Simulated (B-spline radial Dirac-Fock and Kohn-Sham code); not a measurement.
**Magnetic form factor of the 3d shell of Ra⁶⁴⁺**

System: radium as Ra⁶⁴⁺, [Ar] 3d6.

These are calculated numbers from a B-spline atomic structure program; the model is relativistic Hartree-Fock (Dirac-Fock) wave functions, averaged over the configuration. ⟨j_K⟩ is the integral of the 3d radial density with the spherical Bessel function j_K(4πsr), s = sin θ/λ.

```csv
s (Å⁻¹),⟨j0⟩,⟨j2⟩,⟨j4⟩
0,1.0000,0.0000,0.0000
0.03,0.9999,0.0001,0.0000
0.04,0.9997,0.0001,0.0000
0.06,0.9994,0.0002,0.0000
0.07,0.9992,0.0003,0.0000
0.09,0.9987,0.0005,0.0000
0.12,0.9977,0.0009,0.0000
0.16,0.9959,0.0017,0.0000
0.21,0.9929,0.0028,0.0000
0.27,0.9883,0.0047,0.0000
0.34,0.9814,0.0074,0.0000
0.44,0.9691,0.0123,0.0001
0.57,0.9487,0.0203,0.0002
0.74,0.9151,0.0333,0.0005
0.96,0.8613,0.0537,0.0013
1.24,0.7795,0.0835,0.0034
1.6,0.6603,0.1240,0.0083
```

Radial moments of the shell: ⟨r²⟩ = 0.02199, ⟨r⁴⟩ = 0.0008113, ⟨r⁶⟩ = 4.518e-05 in powers of bohr.
